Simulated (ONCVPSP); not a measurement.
**tin (Sn) ONCV: all-electron and pseudo phase curves**

tin (Sn), optimised norm-conserving Vanderbilt (ONCV), made with ONCVPSP 4.0.1 (PBEsol, scalar-relativistic). Core [Ar] 3d10, reference 4s2 4p6 4d10 5s2 5p2. Waves: 4s+5s: rc 1.30 bohr, ncon 3, nbas 7, qcut 9.4 1/bohr, 3 projectors, debl 2 Ha; 4p+5p: rc 1.20 bohr, ncon 4, nbas 8, qcut 13.2 1/bohr, 2 projectors; 4d: rc 1.70 bohr, ncon 3, nbas 8, qcut 11.1 1/bohr, 1 projector. Local part: polynomial inside 1.20 bohr (lpopt 5, dvloc0 0 Ha). Core correction: none.

The phase is arctan(r·R′/R) of the radial function R(r), unwrapped; energies in Ha, scanned from -6 to 5 Ha. A pole is an energy at which the radial function vanishes at the test radius. The pseudo phase is shifted by a multiple of π to meet the all-electron one at the reference energy, and phase errors are pseudo minus all-electron; the curves can meet again beyond the range given. Levels narrower than the energy grid can be missing from the lists of poles.

```tsv
channel	radius (bohr)	reference energy (Ha)	poles, all-electron	poles, pseudo	unbroken range about the reference energy with phases within 0.05 rad	phase error 1 Ha above the reference energy (rad)
s	1.32	-0.39	-4.16	-4.16	the whole range	+0.000
p	1.22	-0.14	-1.61	-1.61	the whole range	+0.000
d	1.73	-0.95	-0.50	-0.50	below 1.6	+0.003
```

Phases in the p channel:

| E (Ha) | all-electron | pseudo |
| --- | --- | --- |
| -5.96 | 0.862 | 0.862 |
| -5.68 | 0.750 | 0.750 |
| -5.40 | 0.594 | 0.594 |
| -5.12 | 0.371 | 0.371 |
| -4.84 | 0.067 | 0.067 |
| -4.56 | -0.292 | -0.292 |
| -4.28 | -0.630 | -0.630 |
| -4.00 | -0.892 | -0.892 |
| -3.72 | -1.078 | -1.078 |
| -3.44 | -1.210 | -1.210 |
| -3.16 | -1.306 | -1.306 |
| -2.88 | -1.379 | -1.379 |
| -2.60 | -1.436 | -1.436 |
| -2.32 | -1.482 | -1.482 |
| -2.04 | -1.521 | -1.521 |
| -1.76 | -1.555 | -1.555 |
| -1.48 | -1.584 | -1.584 |
| -1.20 | -1.611 | -1.611 |
| -0.92 | -1.635 | -1.635 |
| -0.64 | -1.658 | -1.658 |
| -0.36 | -1.680 | -1.680 |
| -0.08 | -1.701 | -1.701 |
| 0.20 | -1.723 | -1.723 |
| 0.48 | -1.744 | -1.744 |
| 0.76 | -1.766 | -1.766 |
| 1.04 | -1.790 | -1.790 |
| 1.32 | -1.814 | -1.814 |
| 1.60 | -1.841 | -1.841 |
| 1.88 | -1.870 | -1.870 |
| 2.16 | -1.903 | -1.903 |
| 2.44 | -1.940 | -1.940 |
| 2.72 | -1.983 | -1.983 |
| 3.00 | -2.033 | -2.034 |
| 3.28 | -2.094 | -2.095 |
| 3.56 | -2.167 | -2.168 |
| 3.84 | -2.258 | -2.261 |
| 4.12 | -2.373 | -2.377 |
| 4.40 | -2.519 | -2.525 |
| 4.68 | -2.703 | -2.711 |
| 4.96 | -2.923 | -2.935 |

Cost: the ONCVPSP run behind this needed 5 s (wall time) on one thread (processor not recorded).
